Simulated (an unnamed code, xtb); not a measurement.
One start, two levels: H9Si4 (intended: SMILES [SiH2][SiH2][SiH2][SiH3]), torsions set: Si1-Si2-Si3-Si4 = 0 deg, Si2-Si3-Si4-H11 = 90 deg.

```xyz
13

Si    -1.6294     1.7381    -0.8331
Si    -1.6308    -0.4622    -0.2505
Si     0.4006    -1.2919     0.5150
Si     2.1915     0.1653     0.6097
H     -0.5477     2.2421    -1.6919
H     -2.8259     2.4569    -1.2768
H     -2.6433    -0.6062     0.8187
H     -2.1412    -1.3878    -1.2871
H      0.1788    -1.9173     1.8304
H      0.7408    -2.4382    -0.3466
H      2.2863     0.8551     1.8999
H      3.4531    -0.5598     0.4339
H      2.1671     1.2055    -0.4220
```
Charge 0, spin multiplicity 2.

With GFN2-xTB in xtb the first stationary point (very flat minimum (lowest mode 12 cm⁻¹; its symmetry is not resolved)) lies 0.56 kcal/mol below the start; the intended bonds are there; point group C1.

### Question
What does B3LYP (VWN5)/def2-TZVP, unrestricted as run in the unnamed code give from the same start?

### Answer
The same connectivity: the first stationary point (minimum) lies 4.87 kcal/mol below the start; the intended bonds are there; point group C1.
Bonds (Å): Si1–Si2 2.340, Si1–H5 1.486, Si1–H6 1.487, Si2–Si3 2.356, Si2–H7 1.486, Si2–H8 1.490, Si3–Si4 2.352, Si3–H9 1.488, Si3–H10 1.487, Si4–H11 1.484, Si4–H12 1.484, Si4–H13 1.484; angles (°): Si2–Si1–H5 114.1, Si2–Si1–H6 114.7, H5–Si1–H6 109.5, Si1–Si2–Si3 111.3, Si1–Si2–H7 107.8, Si1–Si2–H8 111.5, Si3–Si2–H7 109.3, Si3–Si2–H8 109.4, H7–Si2–H8 107.4, Si2–Si3–Si4 112.8, Si2–Si3–H9 108.9, Si2–Si3–H10 109.0, Si4–Si3–H9 109.2, Si4–Si3–H10 109.2 (the first ones only). GFN2-xTB: This xTB method has no spin polarisation; the multiplicity only sets the occupations.
B3LYP (VWN5): Another start of this set ends 1.28 kcal/mol lower at this level (same bonds; that end against this one: another conformation, Si–Si–Si–Si torsions 179° against 63°; Cs).
B3LYP (VWN5): <S²> = 0.75. Bonds are judged by distance (1.2 times the sum of covalent radii, 1.32 for bridging hydrogen, 1.5 where pieces are held stiffly; atoms across a flat four-ring of two O, N, S or halogen bridges, and doubly bridged s-block atoms, are not joined).
